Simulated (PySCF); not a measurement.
The aim was a calculation of CH₅BrFNSi (SMILES C[Si](N)(F)Br), singlet, at a GFN2-xTB geometry with PySCF with CASSCF(10,8)/STO-3G.

The PySCF input:
```python
from pyscf import gto, scf, mcscf
import numpy

mol = gto.Mole()
mol.atom = '''
    C     1.93848248    0.89216253    0.83387227
    Si    0.29239908   -0.02662274    0.76294155
    N    -0.99822599    0.41800885    1.78673112
    F     0.56860362   -1.57144590    1.10229771
    Br   -0.51965711    0.04470897   -1.28691519
    H     1.82406105    1.94109795    0.57398438
    H     2.65862387    0.46139583    0.14264262
    H     2.36924389    0.84204877    1.83030389
    H    -0.98164750    0.17743663    2.76219228
    H    -1.53661516    1.24990128    1.62069575
'''
mol.basis = 'sto-3g'
mol.verbose = 4
mol.build()

mf = scf.RHF(mol)
mf.kernel()
mc = mcscf.CASSCF(mf, 10, 8)
mc.fix_spin_(ss=0.0)
mc.kernel()
occ = numpy.linalg.eigvalsh(mc.fcisolver.make_rdm1(mc.ci, mc.ncas, mc.nelecas))[::-1]
ss = mc.fcisolver.spin_square(mc.ci, mc.ncas, mc.nelecas)[0]
print('natural occupations', occ.round(4), ' <S^2>', round(ss, 4))
```

The log (banner, timings and long lists left out):

```
               |grad[o]|=0.00429  |grad[c]|=0.0139  |ddm|=0.0042  |maxRot[o]|=0.00965
macro iter  33 ( 21 JK    4 micro), CASSCF E = -3022.53027341548  dE = -7.60322428e-06  S^2 = 0.0000000
               |grad[o]|=0.00427  |grad[c]|=0.0138  |ddm|=0.00417  |maxRot[o]|=0.00936
macro iter  34 ( 21 JK    4 micro), CASSCF E = -3022.53028020665  dE = -6.79117193e-06  S^2 = 0.0000000
               |grad[o]|=0.00426  |grad[c]|=0.0138  |ddm|=0.00413  |maxRot[o]|=0.00903
macro iter  35 ( 21 JK    4 micro), CASSCF E = -3022.53028636361  dE = -6.15696263e-06  S^2 = 0.0000000
               |grad[o]|=0.00425  |grad[c]|=0.0138  |ddm|=0.0041  |maxRot[o]|=0.00874
macro iter  36 ( 21 JK    4 micro), CASSCF E = -3022.53029184516  dE = -5.48154685e-06  S^2 = 0.0000000
               |grad[o]|=0.00425  |grad[c]|=0.0137  |ddm|=0.00407  |maxRot[o]|=0.00846
macro iter  37 ( 21 JK    4 micro), CASSCF E = -3022.53029685405  dE = -5.00888927e-06  S^2 = 0.0000000
               |grad[o]|=0.00424  |grad[c]|=0.0137  |ddm|=0.00405  |maxRot[o]|=0.00822
macro iter  38 ( 21 JK    4 micro), CASSCF E = -3022.53030126166  dE = -4.40761414e-06  S^2 = 0.0000000
               |grad[o]|=0.00424  |grad[c]|=0.0137  |ddm|=0.00403  |maxRot[o]|=0.00795
macro iter  39 ( 21 JK    4 micro), CASSCF E = -3022.53030527411  dE = -4.01244552e-06  S^2 = 0.0000000
               |grad[o]|=0.00423  |grad[c]|=0.0137  |ddm|=0.00401  |maxRot[o]|=0.00773
macro iter  40 ( 21 JK    4 micro), CASSCF E = -3022.53030875104  dE = -3.47693413e-06  S^2 = 0.0000000
               |grad[o]|=0.00423  |grad[c]|=0.0137  |ddm|=0.004  |maxRot[o]|=0.00748
macro iter  41 ( 21 JK    4 micro), CASSCF E = -3022.53031185160  dE = -3.10055657e-06  S^2 = 0.0000000
               |grad[o]|=0.00423  |grad[c]|=0.0137  |ddm|=0.00399  |maxRot[o]|=0.00724
macro iter  42 ( 21 JK    4 micro), CASSCF E = -3022.53031452306  dE = -2.67145970e-06  S^2 = 0.0000000
               |grad[o]|=0.00422  |grad[c]|=0.0137  |ddm|=0.00398  |maxRot[o]|=0.00703
macro iter  43 ( 21 JK    4 micro), CASSCF E = -3022.53031679004  dE = -2.26698148e-06  S^2 = 0.0000000
               |grad[o]|=0.00422  |grad[c]|=0.0137  |ddm|=0.00397  |maxRot[o]|=0.00679
macro iter  44 ( 21 JK    4 micro), CASSCF E = -3022.53031866951  dE = -1.87947580e-06  S^2 = 0.0000000
               |grad[o]|=0.00422  |grad[c]|=0.0137  |ddm|=0.00397  |maxRot[o]|=0.00661
macro iter  45 ( 21 JK    4 micro), CASSCF E = -3022.53032018828  dE = -1.51876702e-06  S^2 = 0.0000000
               |grad[o]|=0.00422  |grad[c]|=0.0137  |ddm|=0.00396  |maxRot[o]|=0.00639
macro iter  46 ( 21 JK    4 micro), CASSCF E = -3022.53032134673  dE = -1.15845114e-06  S^2 = 0.0000000
               |grad[o]|=0.00422  |grad[c]|=0.0137  |ddm|=0.00396  |maxRot[o]|=0.00622
macro iter  47 ( 21 JK    4 micro), CASSCF E = -3022.53032218791  dE = -8.41181190e-07  S^2 = 0.0000000
               |grad[o]|=0.00422  |grad[c]|=0.0137  |ddm|=0.00396  |maxRot[o]|=0.00602
macro iter  48 ( 21 JK    4 micro), CASSCF E = -3022.53032270594  dE = -5.18027718e-07  S^2 = 0.0000000
               |grad[o]|=0.00422  |grad[c]|=0.0138  |ddm|=0.00397  |maxRot[o]|=0.00586
macro iter  49 ( 21 JK    4 micro), CASSCF E = -3022.53032295872  dE = -2.52781319e-07  S^2 = 0.0000000
               |grad[o]|=0.00423  |grad[c]|=0.0138  |ddm|=0.00397  |maxRot[o]|=0.00567
macro iter  50 ( 21 JK    4 micro), CASSCF E = -3022.53032292596  dE =  3.27577254e-08  S^2 = 0.0000000
               |grad[o]|=0.00423  |grad[c]|=0.0138  |ddm|=0.00398  |maxRot[o]|=0.00554
1-step CASSCF not converged,  50 macro (994 JK 192 micro) steps
CASSCF canonicalization
Density matrix diagonal elements [1.98386953 1.98090505 1.98020569 1.98218323 0.02077065 0.01845972
 0.00330004 0.01111184 0.00964784 0.00954642]
CASSCF energy = -3022.53032292596
CASCI E = -3022.53032292596  E(CI) = -13.4744935759700  S^2 = 0.0000000
natural occupations [1.9872e+00 1.9842e+00 1.9792e+00 1.9771e+00 2.6700e-02 1.9000e-02
 1.3200e-02 1.1600e-02 1.3000e-03 5.0000e-04]  <S^2> 0.0
```

What went wrong, and how is it mended?

The numbers of orbitals and electrons are swapped; PySCF takes orbitals first. The run doesn't converge: `1-step CASSCF not converged,  50 macro (994 JK 192 micro) steps`. Mend: CASSCF(mf, 8, 10).
```diff
 mf.kernel()
-mc = mcscf.CASSCF(mf, 10, 8)
+mc = mcscf.CASSCF(mf, 8, 10)
 mc.fix_spin_(ss=0.0)
```
The mended run converges to -3022.52242 Eh.
